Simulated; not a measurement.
Stretching the B1–Cl2 bond in BCl (multiplicity 1 held). Energies count from the point at 1.722 Å.


R- and RO- levels are restricted; in cc, def2 and unpolarised 6-31G sets they are followed outwards from rest. Unrestricted levels (U-) break spin symmetry where that is lower. Active spaces are followed from rest. Full CI gives the lowest state of the spin. Curves can end on different states.

Correlated levels freeze the cores.

Codes used: the program with Gaussian orbitals.

The comparison value is 3.916 eV (FCI/6-31G). Full CI is exact for the correlated electrons in its own basis alone.

### Question
Order these levels by the size of their error in the energy at R = 6.886 Å, against full CI in the same basis, smallest first: CASSCF(10,8)/6-31G, R-CCSDT(Q)/6-31G, U-MP2/6-31G, U-CCSD(T)/6-31G, U-CCSD/6-31G. Give each level's value less the comparison value.

### Answer
U-CCSD(T)/6-31G (-0.015 eV), U-CCSD/6-31G (-0.101 eV), U-MP2/6-31G (-0.164 eV), CASSCF(10,8)/6-31G (-0.235 eV), R-CCSDT(Q)/6-31G (0.421 eV)

R-CCSDT(Q) ends too high here because coupled cluster on a closed-shell restricted determinant fails once the bond is broken: its value is a failure of the method, not the bond's true energy.

Doubts at one or more of the structures used: a restricted determinant that unrestricted orbitals would lower (R-CCSDT(Q)/6-31G); other coupled-cluster roots lie near (R-CCSDT(Q)/6-31G); T1 above 0.05 (R-CCSDT(Q)/6-31G, U-CCSD(T)/6-31G, U-CCSD/6-31G); a spin-contaminated determinant (U-MP2/6-31G, U-CCSD(T)/6-31G, U-CCSD/6-31G).
